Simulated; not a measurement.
The numbers below are computed, except where a source is named.
Charge is removed step by step from the 4f (averaged over the sub-levels emptied) level of the actinium ion Ac+, starting from [Rn] 7s2. Level of theory: Dirac Kohn-Sham, PBE, spin-unpolarised, spherical densities, point nucleus (a radial shooting solver on a logarithmic mesh with Libxc functionals).

| removed (e) | E - E(0) (eV) | eigenvalue (eV) | E minus straight line (eV) |
|---|---|---|---|
| 0 | 0.000 | -306.33 | 0.000 |
| 0.125 | 38.571 | -310.82 | -2.000 |
| 0.25 | 77.706 | -315.34 | -3.436 |
| 0.375 | 117.41 | -319.90 | -4.305 |
| 0.5 | 157.68 | -324.48 | -4.603 |
| 0.625 | 198.53 | -329.10 | -4.325 |
| 0.75 | 239.96 | -333.75 | -3.468 |
| 0.875 | 281.97 | -338.44 | -2.028 |
| 1 | 324.57 | -343.15 | 0.000 |

Removing the whole electron costs 324.57 eV by Delta-SCF, against 306.33 eV from minus the eigenvalue at the starting occupation. Slater's transition state (half an electron removed) gives 324.48 eV. Integrating minus the eigenvalue over the occupation (Janak's theorem) gives 324.57 eV. The mean slope of the eigenvalue, de/dn, is 36.8 eV per electron.

Timing: 9 timed runs behind this took 0.15 to 0.18 s of wall time each (median 0.16 s), on one thread (processor not recorded).
